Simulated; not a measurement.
The radium ion Ra4+, 84 electrons, occupied as [Hg] 6p4 (the NIST ground configuration). Method: Dirac Kohn-Sham, PBE, spin-unpolarised, spherical densities, point nucleus; open shells fill j = l - 1/2 first; computed with a radial shooting solver on a logarithmic mesh with Libxc functionals.

Normalised radial functions P(r) = r R(r) (large component), r in bohr:

r,6s1/2
0.001191,0.0622
0.001387,0.0684
0.001602,0.0745
0.001865,0.0813
0.002154,0.0878
0.002507,0.0947
0.002895,0.1010
0.003371,0.1072
0.003893,0.1122
0.004496,0.1161
0.005234,0.1183
0.006044,0.1182
0.007037,0.1148
0.008126,0.1080
0.009461,0.0960
0.01093,0.0796
0.01272,0.0562
0.01469,0.0283
0.0171,-0.0068
0.01975,-0.0442
0.02299,-0.0857
0.02655,-0.1235
0.03067,-0.1552
0.0357,-0.1761
0.04123,-0.1779
0.048,-0.1550
0.05543,-0.1069
0.06453,-0.0300
0.07452,0.0595
0.08676,0.1553
0.1002,0.2258
0.1166,0.2536
0.1347,0.2177
0.1556,0.1169
0.1811,-0.0424
0.2092,-0.2041
0.2435,-0.3281
0.2812,-0.3505
0.3274,-0.2453
0.3781,-0.0395
0.4402,0.2259
0.5083,0.4364
0.5918,0.5263
0.6834,0.4391
0.7956,0.1745
0.9189,-0.1759
1.061,-0.5308
1.235,-0.8151
1.427,-0.9430
1.661,-0.9192
1.918,-0.7784
2.233,-0.5663
2.579,-0.3651
3.002,-0.1973
3.467,-0.0941
4.036,-0.0356
4.662,-0.0115
5.427,-0.0027
6.267,-0.0005

6s1/2: eigenvalue -69.440 eV, 5 radial nodes at r = 0.0166, 0.0679, 0.174, 0.387, 0.857 bohr, <r> = 1.63 bohr, 90 % of the charge inside 2.30 bohr.

Run time: the run behind this needed 0.25 s (wall time) on one thread (processor not recorded).
